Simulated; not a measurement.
Reactions of BFH₇NSi₂ (`N[SiH]([SiH3])BF`).

Program: an electronic-structure code. Geometries: PBE0-D4/def2-TZVP. ΔE: electronic, gas phase. CCSD(T)/CBS adds triple-zeta CCSD(T) − MP2 to the extrapolated MP2 energy (def2 sets, frozen cores). This one scheme is used for every species. def2 core potentials past Kr. For Se, Sn, Y outer-core shells are correlated without core-valence functions, which leaves a few kJ/mol of doubt a bond. Scalar relativity is left out up to krypton. Each species was taken in one conformer, which may not be the lowest.

(1) Order these by ΔE at CCSD(T)/CBS, lowest first. (Estimate.)
A. `N[SiH]([SiH3])BF` + `N=C(N)[SeH]` → `N=C(N)[Se][SiH3]` + `N[SiH2]BF`
B. `N[SiH]([SiH3])BF` + silanol → `N[SiH]([SiH3])O[SiH3]` + `BF`
C. `N[SiH]([SiH3])BF` + `[OH][SnH3]` → `N[SiH]([SiH3])[SnH3]` + `OBF`
D. `N[SiH]([SiH3])BF` + `C=NC[SiH3]` → `C=N[SiH](N)[SiH3]` + `FBC[SiH3]`
E. `N[SiH]([SiH3])BF` + `C[N](C)[Y]([OH])[OH]` → `C[N](C)[Y]([OH])[O][SiH3]` + `N[SiH2]BF`
F. `N[SiH]([SiH3])BF` + `O[SiH2]SS` → `O[SiH2]SBF` + `N[SiH]([SiH3])S`
G. `N[SiH]([SiH3])BF` + `B[SiH](O)[SiH3]` → `B[SiH]([SiH3])O[SiH3]` + `N[SiH2]BF`

Largest T1 diagnostic: 0.014, for `N[SiH]([SiH3])BF`.

Results:

(1) F (-214.2 kJ/mol), C (-192.3 kJ/mol), D (-162.1 kJ/mol), B (-150.9 kJ/mol), E (-111.3 kJ/mol), G (-101.3 kJ/mol), A (-60.6 kJ/mol).

Wall-clock times of runs on species here: PBE0-D4/def2-TZVP vibrational analysis (13 runs), 2.1 s to 3.3 min each. They ran on 2 to 4 threads of various AMD EPYC, Arm Neoverse and Intel Xeon processors (where recorded), plus one NVIDIA H100 GPU for one of the runs. Some shared hosts and GPUs; development build.
